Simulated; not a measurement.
`C[BH][SbH2]` + `N[SiH](O)F` → `CBO[SiH](N)F` + `[SbH3]`  (cleavage of the B–Sb bond)

Computed with an electronic-structure code on PBE0-D4/def2-TZVP structures; ΔE is electronic, products minus reactants. CBS: MP2 limit from def2 TZ/QZ plus the TZ coupled-cluster correction, frozen cores. This one scheme is used for every species. DFT in def2-TZVPP. B3LYP here is the variant with VWN-RPA as its local correlation; programs differ in this. Elements past krypton have def2 core potentials. For Sb outer-core shells are correlated without core-valence functions, which leaves a few kJ/mol of doubt a bond. Each species was taken in one conformer, which may not be the lowest.

`C[BH][SbH2]`:

```xyz
9

C     0.642    0.152    1.177
B     0.314   -0.578   -0.151
Sb   -1.641   -0.409   -1.205
H     1.391    0.915    0.909
H     1.148   -0.498    1.898
H    -0.185    0.671    1.665
H     1.116   -1.329   -0.629
H    -0.957   -0.186   -2.749
H    -1.827    1.261   -0.916
```

`N[SiH](O)F`:

```xyz
8

N     0.581    0.833    0.613
Si   -0.482   -0.099   -0.330
O     0.218   -1.503   -0.767
F    -1.755   -0.316    0.608
H     0.224    1.496    1.282
H     1.492    1.095    0.276
H    -0.975    0.476   -1.594
H     0.696   -1.982   -0.087
```

`CBO[SiH](N)F`:

```xyz
13

C    -0.970   -2.043    1.138
B    -0.382   -1.218   -0.046
O     0.137    0.020    0.163
Si    0.863    1.097   -0.834
N     0.353    2.627   -0.336
F     2.432    0.849   -0.677
H    -0.442   -3.000    1.221
H    -0.919   -1.529    2.100
H    -2.013   -2.308    0.931
H    -0.378   -1.656   -1.171
H     0.563    0.877   -2.261
H     0.571    3.455   -0.863
H     0.184    2.829    0.636
```

`[SbH3]`:

Cartesian coordinates in Å:
```
Sb 0.256 0.398 0.544
H 0.171 -1.307 0.558
H 0.907 0.394 -1.035
H -1.334 0.515 -0.067
```

| level | ΔE (kJ/mol) | difference from CCSD(T)/CBS |
| --- | --- | --- |
| PBE-D4 | -123.4 | 0.6 |
| PBE0-D4 | -125.3 | -1.3 |
| ωB97X-V | -133.3 | -9.3 |
| B2PLYP | -134.7 | -10.7 |
| PBE | -123.8 | 0.2 |
| PBE0 | -125.6 | -1.6 |
| B3LYP | -138.1 | -14.1 |
| HF/def2-TZVPP | -146.5 | -22.5 |
| MP2/def2-TZVPP | -124.7 | -0.7 |
| SCS-MP2/def2-TZVPP | -130.6 | -6.6 |
| CCSD/def2-TZVPP | -132.3 | -8.3 |
| CCSD(T)/def2-TZVPP | -130.3 | -6.3 |
| MP2/def2-QZVPP | -121.5 | 2.5 |
| SCS-MP2/def2-QZVPP | -127.5 | -3.5 |
| HF/CBS(def2) | -147.6 | -23.6 |
| MP2/CBS(def2) | -118.4 | 5.6 |
| CCSD(T)/CBS | -124.0 | 0 |

Largest T1 diagnostic among the species: 0.014.

In def2-TZVPP, CCSD(T) changes the Hartree–Fock value by +16.1 kJ/mol (the triples alone add +1.9 kJ/mol) and MP2 changes it by +21.7 kJ/mol.

CCSD(T)/CBS has its own doubt, a few kJ/mol and more with outer-core shells, so smaller differences from it don't rank the levels.

Wall-clock times of runs on species here (4 to 13 atoms): PBE0-D4/def2-TZVPP single point (4 runs), 0.35 to 2.9 s each on 2 threads, plus one NVIDIA H100 GPU for one of the runs; PBE-D4/def2-TZVPP single point (4 runs), 0.4 to 3 s each on 2 threads, plus one NVIDIA H100 GPU for one of the runs; CCSD(T)/def2-TZVPP single point (4 runs), 3.2 to 96 s each on 2 threads, plus one NVIDIA H100 GPU for 2 of the runs; CCSD(T)/def2-QZVPP single point (2 runs), 8.5 to 13 s each on 2 threads, plus one NVIDIA H100 GPU for one of the runs; PBE0-D4/def2-TZVP relaxation (4 runs), 1.9 to 38 s each on 2 threads, plus one NVIDIA H100 GPU for one of the runs; PBE0-D4/def2-TZVP vibrational analysis (3 runs), 3.5 s to 1.9 min each on 2 threads. They ran on AMD EPYC 7R13 or Arm Neoverse V1 (where recorded). Some hosts and some GPUs were shared, so the times are rough. The program was a development build.
